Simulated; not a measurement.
Values are calculated unless marked as measured or tabulated.
Isoelectronic series with 38 electrons, each ion in its NIST ground configuration. Level of theory: scalar-relativistic Kohn-Sham, PBE, spin-polarised, spherical densities, finite nucleus; open shells are filled with parallel spins first (spin-orbit coupling, left out, can overturn this in heavy ions); Fermi nuclear charge, rms radius of each element as measured or else 0.836 A^(1/3) + 0.57 fm (a radial shooting solver on a logarithmic mesh with Libxc functionals). Total energies (hartree) and orbital eigenvalues (Ry) (* marks an orbital that is empty in some or all of the ions):

ion    configuration  E (hartree)        5s*         4p
Sr          [Kr] 5s2  -3179.46127   -0.25917   -1.67741
Nb3+        [Kr] 4d2  -3817.92661   -1.91212   -4.80005
Ru6+        [Kr] 4d2  -4522.04544   -4.66323   -9.70327
Ag9+        [Kr] 4d2  -5292.17580   -8.28818  -15.91395
Sn12+       [Kr] 4d2  -6129.16570  -12.74214  -23.36819
I15+        [Kr] 4d2  -7034.04599  -18.00942  -32.04298
Ba18+       [Kr] 4d2   -8007.9958  -24.08620  -41.93012
Pr21+       [Kr] 4d2   -9052.3439  -30.97515  -53.02878
Sm24+       [Kr] 4d2  -10168.5311  -38.68318  -65.34258
Tb27+       [Kr] 4d2  -11358.2720  -47.22071  -78.87808
Er30+       [Kr] 4d2  -12623.2555  -56.60048  -93.64419
Lu33+       [Kr] 4d2  -13965.5685  -66.83835  -109.6516
W36+        [Kr] 4d2  -15387.4990  -77.95283  -126.9125
Ir39+       [Kr] 4d2  -16891.4247  -89.96462  -145.4406
Hg42+       [Kr] 4d2  -18480.0825  -102.8976  -165.2511
Bi45+       [Kr] 4d2  -20156.5553  -116.7789  -186.3603
Rn48+       [Kr] 4d2  -21923.9698  -131.6381  -208.7860
Ac51+       [Kr] 4d2  -23786.8874  -147.5129  -232.5470

Cost: 18 timed runs behind this took 0.19 to 0.22 s of wall time each (median 0.2 s), on one thread (processor not recorded).
